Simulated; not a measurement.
Dispersion coefficients C6 (hartree bohr^6) between ground-configuration atoms and ions, from the Casimir-Polder integral (3/pi) of alpha_A(iw) alpha_B(iw). Calculated with a radial shooting solver on a logarithmic mesh with Libxc functionals: scalar-relativistic Kohn-Sham, LDA (Slater exchange, Perdew-Wang correlation), spin-polarised, spherical densities, finite nucleus; open shells are filled with parallel spins first (spin-orbit coupling, left out, can overturn this in heavy ions); Fermi nuclear charge, rms radius of each element as measured or else 0.836 A^(1/3) + 0.57 fm. Response by self-consistent Sternheimer equations with the Hartree and adiabatic LDA kernel, the relativistic mass of each level held fixed and spin-orbit coupling left out. For heavy and open-shell atoms this level of theory can miss by tens of per cent.

| C6 | Cl+ | Te | Lu | Sm | Es |
|---|---|---|---|---|---|
| Cl+ | 41.90 |  |  |  |  |
| Te | 131.6 | 447.5 |  |  |  |
| Lu | 208.6 | 778.0 | 1553 |  |  |
| Sm | 258.7 | 992.4 | 2060 | 2768 |  |
| Es | 217.5 | 801.2 | 1570 | 2078 | 1597 |

Static polarisabilities (bohr^3): Cl+ ([Ne] 3s2 3p4) 8.840, Te ([Kr] 4d10 5s2 5p4) 40.70, Lu ([Xe] 4f14 5d1 6s2) 133.9, Sm ([Xe] 4f6 6s2) 174.4, Es ([Rn] 5f11 7s2) 113.6. The combination rule 2 Ca Cb / ((alpha_b/alpha_a) Ca + (alpha_a/alpha_b) Cb) gives 1550 for Es-Lu, against 1570 from the integral.

Time and hardware: 5 timed runs behind this took 0.63 to 2.9 s of wall time each (median 2 s), on one thread (processor not recorded).
